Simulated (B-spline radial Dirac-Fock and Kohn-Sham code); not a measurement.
## Core-hole lifetimes of No²⁺

System: nobelium as No²⁺ in the configuration 1s2 2s2 2p6 3s2 3p6 3d10 4s2 4p6 4d10 4f14 5s2 5p6 5d10 5f14 6s2 6p6, inside a Watson sphere of charge -2 and radius 2.4 Å (a model of the Madelung potential; inside it an electron's potential energy is raised by 12.0 eV).

Model: a relativistic independent-particle model: LDA orbitals of the hole state, radiative multipoles to third order, Auger rates from the Coulomb interaction with a continuum orbital, Dirac-Fock energies. Program: a radial B-spline solver.

Partial widths are in eV. Coster-Kronig decay leaves a hole in the same principal shell; its rates are the weakest part of the model, often 1.5 to 2.5 times too large and more for N holes. Holes without an open Auger channel, or with an unreliable SCF state, are not listed.

```
hole  radiative  Auger  Coster-Kronig  total  fluorescence yield  lifetime (fs)
   K        137   2.53              0    139               0.982        0.00473
  L1       4.22   2.39           11.2   17.8               0.236         0.0369
  L2       7.09   3.16           2.61   12.9               0.551         0.0512
  L3       5.78   5.16              0   10.9                   ?              ?
  M1      0.223   1.91           19.5   21.7              0.0103         0.0304
  M2      0.230   1.99           14.8   17.0              0.0135         0.0388
  M3      0.260   3.06           9.24   12.6              0.0207         0.0524
  M4      0.366   4.26          0.517   5.14              0.0712          0.128
  M5      0.333   4.61              0   4.94              0.0673          0.133
  N1     0.0160  0.652           15.9   16.5            0.000969         0.0398
  N2     0.0188  0.697           12.0   12.7             0.00148         0.0517
  N3     0.0123  0.815           8.87   9.70             0.00127         0.0679
  N4    0.00899  0.970           5.41   6.39             0.00141          0.103
  N5    0.00701   1.11           5.91   7.03            0.000998         0.0937
  N6   0.000306  0.999              0  0.999            0.000306          0.659
  N7   0.000268   1.08              0   1.08            0.000248          0.610
```

Q: What are the fluorescence yield and the lifetime of the L3 hole?

A: The yield is the radiative width over the total, 0.528, and the lifetime is ħ/Γ = 0.0601 fs.

Values without a named source are computed, but for edge energies of neutral atoms, which are taken from tables.
